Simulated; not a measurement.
Harmonic frequencies (cm⁻¹) at PBE0-D4/def2-TZVP from the program: 41, 112, 175, 232, 244, 290, 329, 413, 437, 518, 560, 573, 733, 827, 900, 918, 971, 988, 1102, 1184, 1236, 1319, 1392, 1411, 1476, 1491, 1494, 1502, 1567, 1907, 2991, 3013, 3014, 3073, 3074, 3098, 3099, 3606, 3697.

Each molecule was computed in one conformer, which needn't be the lowest.

(1) Which molecule is it?
A. `CC(C)[NH][AlH2]`
B. `CN(C)[CH2][AlH2]`
C. `CC[N](C)[AlH2]`
D. `C[CH](C)[AlH][NH2]`

Answers

(1) D.

Wall times of runs on species here: PBE0-D4/def2-TZVP vibrational analysis (4 runs), 3 to 5.3 min each. They ran on 2 to 4 threads of AMD EPYC 7R13 or Arm Neoverse V1 (where recorded), plus one NVIDIA H100 GPU for one of the runs. Some shared hosts and GPUs; development build.
